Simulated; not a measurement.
Results of a calculation; reference values are marked as such.
Fractional charge and spin in the 6d shell of meitnerium: the spin-up occupation runs from 3 to 4 and the spin-down occupation from 2 to 3; the fullest corner is Mt, [Rn] 5f14 7s2 6d(up 4, down 3). Code: a radial shooting solver on a logarithmic mesh with Libxc functionals. Model: scalar-relativistic Kohn-Sham, r2SCAN, spin-polarised, spherical densities, finite nucleus; meta-GGA in the generalised Kohn-Sham scheme; Fermi nuclear charge, rms radius of each element as measured or else 0.836 A^(1/3) + 0.57 fm. Energy (eV) minus the two flat planes that join the four corners (they meet along the diagonal where the two added fractions sum to one electron); zero is where a piecewise linear energy would lie.

down \ up       3     3.5       4
2           0.000  -1.284   0.000
2.5        -1.265   0.197  -1.116
3           0.000  -1.134   0.000

Corners above the fullest one (they belong to Mt+ and the next ion): (up 4, down 2) 10.041 eV, (up 3, down 3) 10.827 eV, (up 3, down 2) 31.270 eV. With half an added electron in each spin the energy lies 0.197 eV from the planes, and with half an added electron in spin up alone -1.284 eV. The planes are only a guide here: the flat-plane condition holds for ground states with one frontier orbital, while this shell is degenerate and averaged over m.

Timing: 9 timed runs behind this took 0.44 to 0.46 s of wall time each (median 0.44 s), on one thread (processor not recorded).
